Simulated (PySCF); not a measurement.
Consider `FC(F)(Br)Br` (CBr2F2). Non-hydrogen atoms are numbered in `[F:1][C:2]([F:3])([Br:4])[Br:5]`.

Level of theory: ωB97X-D3(BJ)/ma-def2-TZVP single points in PySCF, grid level 2; every species was optimised with PBE0-D3(BJ)/ma-def2-SVP. Zero-point and thermal terms (298.15 K, 1 bar) come from unscaled PBE0-D3(BJ)/ma-def2-SVP harmonic frequencies, with soft modes damped to free rotors in the entropy.

**Question.** What are the vertical and the adiabatic ionisation energy for forming the radical cation?

**Answer.** 11.22 eV vertical and 10.76 eV adiabatic, the latter with zero-point energy.

**Question.** Where does the unpaired spin of the relaxed radical cation sit?

**Answer.** Br5 (bromine) 0.51, Br4 (bromine) 0.51 (intrinsic atomic orbital populations).

**Question.** What oxidation potential follows in DMF (IEF-PCM), given that Fc+/Fc comes at 4.54 V absolute with this functional and basis?

**Answer.** In the gas phase ΔG of oxidation is 10.736 eV, and solvation is -4.2 kJ/mol for the parent and -238.5 kJ/mol for the product, so the absolute potential is 8.31 V, or 3.77 V against Fc+/Fc. Fc+/Fc in DMF, 4.54 V, is ωB97X-D3(BJ)/ma-def2-TZVP on PBE0-D3(BJ)/def2-SVP structures with GFN2-xTB thermal terms. Benchmark calculations put it near 5.0 V in acetonitrile and DMSO, so it is about 0.5 V low, and the value against it can read up to that much too high. The solvent is electrostatics only, on gas-phase structures; the absolute scale refers to an electron at rest in vacuum.

**Question.** How far is −ε(HOMO) from the vertical value by ΔSCF?

**Answer.** −ε(HOMO) = 11.07 eV, which is 0.15 eV below the ΔSCF value.

Note: spin-orbit coupling is left out of the energies, which matters for open shells on the heavier atoms; atoms from Ga to Kr are treated without relativity.

The PySCF run behind this (5 atoms in its input) took 23 min (wall time) on one thread of Arm Neoverse V1, with a peak memory of 0.76 GiB. The host was shared, so the time is rough.
